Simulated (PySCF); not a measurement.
A PySCF script (with the pyscf-properties extension) for the NMR shieldings of SMILES CC[B]([GeH3])[GeH2][Br], C2H10BBrGe2, on a GFN2-xTB geometry:

```python
import basis_set_exchange as bse
import numpy as np
from pyscf import gto, dft
from pyscf.prop import nmr

atoms = """
C    -0.957740   -2.054409   -0.030470
C     0.362496   -1.284123    0.016579
B     0.306215    0.275953    0.008771
Ge    2.029051    1.304391   -0.007416
Ge   -1.468768    1.248183    0.022177
Br   -1.195041    3.526534   -0.041945
H    -1.504801   -1.820678   -0.943166
H    -0.787522   -3.128821   -0.005303
H    -1.586824   -1.791084    0.819503
H     1.002058   -1.620138   -0.811863
H     0.923201   -1.592285    0.911455
H     2.203365    2.241082    1.143828
H     2.207680    2.186596   -1.200265
H     3.256173    0.445385    0.014039
H    -2.375305    1.068821    1.231946
H    -2.421836    1.003539   -1.139281
"""
names = dict.fromkeys(["C", "B", "Ge", "Br", "H"], "pcSseg-1")
basis = {el: gto.basis.parse(bse.get_basis(n, elements=[el], fmt="nwchem")) for el, n in names.items()}
mol = gto.M(atom=atoms, basis=basis, charge=0, verbose=0)
mf = dft.RKS(mol, xc="PBE0")
mf.grids.level = 2
mf.grids.alignment = dft.numint.BLKSIZE   # the property module wants whole blocks of grid points
mf.conv_tol = 1e-9
mf.kernel()

calc = nmr.RKS(mf)   # GIAO
C = mf.mo_coeff
Co = C[:, mf.mo_occ > 0]
resp = mf.gen_response(singlet=True, hermi=2)
def vind(x):   # induced exchange potential for any number of trial vectors
    d = np.einsum("pi,xij,qj->xpq", C, 2 * x.reshape(-1, C.shape[1], Co.shape[1]), Co, optimize=True)
    return np.einsum("xpq,pi,qj->xij", resp(d - d.transpose(0, 2, 1)), C, Co, optimize=True).ravel()
mo1, _ = nmr.rhf.solve_mo1(calc, with_cphf=vind)
sigma = calc.kernel(mo1)
for i, s in enumerate(sigma):   # ppm
    print("%2d %-2s %9.2f" % (i, mol.atom_pure_symbol(i), np.trace(s) / 3))
```

Problem. What are the results?

Solution. 
```
 0 C     172.08
 1 C     142.35
 2 B     -45.18
 3 Ge   1668.42
 4 Ge   1464.55
 5 Br   2923.82
 6 H      30.31
 7 H      30.27
 8 H      30.35
 9 H      28.73
10 H      28.98
11 H      28.07
12 H      28.08
13 H      28.62
14 H      25.96
15 H      25.98
```

These numbers come from an equivalent density-fitted implementation of the same equations, which agrees with the script to about 0.01 ppm for H and up to a few tenths of a ppm for heavy atoms, so last digits may differ.

Relativistic effects, spin–orbit coupling among them, are left out; they matter for Br, Ge and for the light atoms bonded to it.

Size and cost of the density-fitted run: 224 basis functions, 83 s wall time on 1 thread of an Arm Neoverse V1, shared host; peak memory 1 GiB.
